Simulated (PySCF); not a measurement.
Compound: CH9FGe2Si.
Structure used (PBE0-D3(BJ)/def2-SVP), in Å, numbered top down from 1:
```
atom  x, y, z in Å
C1    -2.005    0.667    0.161
Si2   -1.067   -0.730    0.994
Ge3    0.859   -1.276   -0.303
Ge4    2.130    0.778   -0.542
F5     0.992    2.061   -0.126
H6    -2.350    0.364   -0.839
H7    -2.882    0.964    0.756
H8    -1.333    1.532    0.051
H9    -1.909   -1.957    1.152
H10   -0.579   -0.326    2.349
H11    0.490   -1.794   -1.708
H12    1.759   -2.332    0.370
H13    2.611    1.121   -1.965
H14    3.285    0.928    0.467
```

Method: core-valence-separated Tamm–Dancoff BHandHLYP/aug-pcX-1 (pcseg-1 on H, def2-SVPD on Si, def2-SVPD on Ge) in PySCF, non-relativistic, gas phase, PBE0-D3(BJ)/def2-SVP geometry. No empirical shift is added; at this level the pattern usually sits a few eV under experiment.

Q: What does the C 1s absorption edge look like?

A: 
```tsv
E (eV)	f	core hole on	main final orbital
284.95	0.0013	C1	LUMO+3 (33 %)
285.52	0.0188	C1	LUMO (44 %)
285.81	0.0235	C1	spread
285.94	0.0290	C1	spread
286.30	0.0082	C1	spread (2 roots, f summed)
286.52	0.0099	C1	LUMO+5 (31 %)
```

The first line with a tenth or more of the strongest one's intensity is at 285.52 eV (f = 0.019), with the hole on C1 (Si-methyl carbon). The strongest listed is at 285.94 eV (f = 0.029; C1).

Q: What does the F 1s absorption edge look like?

A: 
| E (eV) | f | core hole on | main final orbital |
| --- | --- | --- | --- |
| 682.97 | 0.0212 | F5 | LUMO (57 %) |
| 685.37 | 0.0034 | F5 | LUMO+1 (57 %) |
| 685.50 | 0.0063 | F5 | LUMO+3 (50 %) |
| 685.88 | 0.0057 | F5 | LUMO+2 (65 %) |
| 686.47 | 0.0019 | F5 | spread |
| 686.74 | 0.0026 | F5 | spread |
| 686.98 | 0.0020 | F5 | LUMO+8 (45 %) |

The first line with a tenth or more of the strongest one's intensity is at 682.97 eV (f = 0.021), with the hole on F5 (fluorine bonded to Ge). It is also the strongest listed.

Roots within 0.03 eV whose holes lie on the same, on equivalent or on shared atoms are summed into one line, and the highest roots are left out, as the search may have cut off their partners. Final orbitals are the ground state's empty Kohn–Sham orbitals.

Q: What length of transition dipole belongs to the line at 285.52 eV?

A: From f = (2/3) ΔE |μ|² in atomic units, with ΔE = 10.493 Eh and f = 0.0188: |μ| = 0.052 au = 0.13 D.

Only the lowest roots of each edge were sought. Relativistic effects, spin–orbit coupling among them, are left out although an element past zinc is present.

One conformer stands for the species.

The PySCF run behind this (14 atoms in its input) needed 24 s on one thread (processor not recorded).
